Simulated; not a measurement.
Program: an electronic-structure code.

Input file:

```yaml
crystal:
  periodic: [false, false, false]
  atoms:
    - { symbol: B, position_ang: [0.052644, 0.05124, 0.088323] }
    - { symbol: H, position_ang: [0.052066, 0.612471, 1.178193] }
    - { symbol: F, position_ang: [1.13808, 0.183886, -0.707898] }
    - { symbol: F, position_ang: [-1.145499, -0.040544, -0.574498] }
    - { symbol: O, position_ang: [0.196007, -1.675753, 0.63717] }
    - { symbol: H, position_ang: [-0.459829, -2.129555, 0.065559] }
    - { symbol: H, position_ang: [0.202644, 0.15124, 0.088323] }
basis:
  gaussian: { orbitals: def2-SVP }
hamiltonian:
  xc: pbe
neb:
  order_check: false
  images: 7
  f_tol: 0.05
  max_iterations: 8
  optimiser: lbfgs
  climbing: immediate
  final_atoms:
    - { symbol: B, position_ang: [0.1178771, -0.43383346, -0.85571775] }
    - { symbol: H, position_ang: [-0.2693008, -0.41365921, 3.06793654] }
    - { symbol: F, position_ang: [1.20113043, 0.22603287, -1.25257933] }
    - { symbol: F, position_ang: [-1.07841444, -0.01796503, -1.29112644] }
    - { symbol: O, position_ang: [0.25652395, -1.50232508, -0.02979629] }
    - { symbol: H, position_ang: [-0.60100699, -1.90642111, 0.19377893] }
    - { symbol: H, position_ang: [0.00759175, -0.63932998, 2.38670535] }
  initial_path: idpp
```

Command:

```bash
$ dft run input.yaml --threads 1 --pin off --max-ram 2048MiB --backend cpu --events-out ev --progress --plain --runs-dir out
```

Task: Is this a sound run?

Result: The last atom was typed 0.18 Å from the first. The program accepted the input, but its numbers aren't properties of this system. It did not converge within its limit.

```
WARN: NEB end point (image 0): max|allowed force component| = 1.385e3 eV/Å (the criterion of neb.relax_end_points is 1.000e-2). That is over neb.f_tol: it is no minimum, so the barrier can be far off. Relax it first
NEB end point (image 8): max|allowed force component| = 1.709e-2 eV/Å (the criterion of neb.relax_end_points is 1.000e-2)
NEB iter   1: max|band force component| = 9.356e1 eV/Å  barrier→ = -178.9156 eV  barrier← = 24.5721 eV  CI = image 1  Δτ_max = 0.2000 Å  (289 SCF iters)
NEB iter   2: max|band force component| = 1.113e2 eV/Å  barrier→ = -175.7463 eV  barrier← = 27.7414 eV  CI = image 1  Δτ_max = 0.1692 Å  (211 SCF iters)
NEB iter   3: max|band force component| = 2.338e2 eV/Å  barrier→ = -150.9594 eV  barrier← = 52.5283 eV  CI = image 1  Δτ_max = 0.1228 Å  (202 SCF iters)
NEB iter   4: max|band force component| = 1.675e2 eV/Å  barrier→ = -152.3726 eV  barrier← = 51.1151 eV  CI = image 1  Δτ_max = 0.1537 Å  (200 SCF iters)
NEB iter   5: max|band force component| = 3.950e2 eV/Å  barrier→ = -104.7159 eV  barrier← = 98.7718 eV  CI = image 1  Δτ_max = 0.1281 Å  (189 SCF iters)
NEB iter   6: max|band force component| = 2.637e2 eV/Å  barrier→ = -136.9479 eV  barrier← = 66.5398 eV  CI = image 1  Δτ_max = 0.0240 Å  (158 SCF iters)
NEB iter   7: max|band force component| = 3.351e2 eV/Å  barrier→ = -120.7815 eV  barrier← = 82.7062 eV  CI = image 1  Δτ_max = 0.1201 Å  (145 SCF iters)
NEB iter   8: max|band force component| = 4.964e3 eV/Å  barrier→ = 226.9652 eV  barrier← = 430.4528 eV  CI = image 1  Δτ_max = 0.1121 Å  (179 SCF iters)
Error: NEB band did not converge after 8 iterations: max|band force component| = 4.96e3 eV/Å (threshold 5.0e-2); raise `neb.max_iterations` in a new run, which can start from the last band evaluated (`neb.initial_path`, with `crystal.atoms` and `neb.final_atoms` set to its first and last images), …
```

Cost: the PBE/def2-SVP path search behind this (7 atoms in its input) lasted 79 s of wall time on one thread of Arm Neoverse V1, with a peak memory of 0.1 GiB. The host was shared, and the program was a development build.
